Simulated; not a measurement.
Starting geometry of a relaxation: Al(Me)(OSiH3) (intended: SMILES [CH3][Al][O][SiH3]), positions of C2 and O6 exchanged.

```xyz
10

Al     0.0835    -0.0125     1.1194
C      0.7204    -0.5575    -0.3485
H     -1.9791     0.6632     2.5456
H     -2.2025     1.4007     0.9581
H     -1.0897     2.1212     2.1208
O     -1.4608     1.1699     1.7261
Si     1.3581    -1.0927    -1.7595
H      0.2840    -1.7711    -2.4839
H      2.4421    -2.0074    -1.4020
H      1.8442     0.0862    -2.4761
```
Charge 0, spin multiplicity 2.

**Question.** Does this structure survive relaxation with PBE0/def2-TZVP, unrestricted, and what comes out?

**Answer.** After 32 energy evaluations the energy has fallen by 134.9 kcal/mol and it rearranges. Against the start: No longer counted as bonds: H3–O6 (1.09 → 2.76 Å). Newly counted as bonds: Al1–H3 (2.60 → 1.57 Å). The end point (C1): very flat minimum (lowest mode 7i cm⁻¹; its symmetry is not resolved).

Final geometry:
Bond lengths (Å): Al1–C2 1.783, Al1–H3 1.575, Al1–O6 1.971, C2–Si7 1.798, H4–O6 0.968, H5–O6 0.964, Si7–H8 1.498, Si7–H9 1.496, Si7–H10 1.498; angles (°): C2–Al1–H3 154.4, C2–Al1–O6 103.5, H3–Al1–O6 101.6, Al1–C2–Si7 171.7, Al1–O6–H4 106.3, Al1–O6–H5 122.8, H4–O6–H5 109.4, C2–Si7–H8 114.7, C2–Si7–H9 109.7, C2–Si7–H10 113.6, H8–Si7–H9 106.6, H8–Si7–H10 105.1, H9–Si7–H10 106.5.

Another start of this set ends 109.9 kcal/mol lower at this level (the intended structure, SMILES [CH3][Al][O][SiH3]; Cs). At the end point <S²> = 0.76. Bonds are judged by distance (1.2 times the sum of covalent radii, 1.32 for bridging hydrogen, 1.5 where pieces are held stiffly; atoms across a flat four-ring of two O, N, S or halogen bridges, and doubly bridged s-block atoms, are not joined).
